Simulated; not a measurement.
Harmonic frequencies (cm⁻¹) at PBE0-D4/def2-TZVP from the program: 30, 59, 112, 150, 390, 443, 510, 539, 661, 702, 720, 794, 940, 955, 956, 1174, 1280, 1608, 1826, 2215, 2216, 2245, 3633, 3775.

Each molecule was computed in one conformer, which needn't be the lowest.

Q: Which molecule is it?
A. `N/C(Cl)=N/[SiH3]`
B. `[TeH][SiH]1BC1`
C. `C=N[SiH](N)Cl`
D. `N[Si]1(Cl)CN1`

A: A.

Wall times of runs on species here: PBE0-D4/def2-TZVP vibrational analysis (4 runs), 1.7 to 2.9 min each. They ran on 4 threads of various AMD EPYC, Arm Neoverse and Intel Xeon processors. Shared hosts; development build.
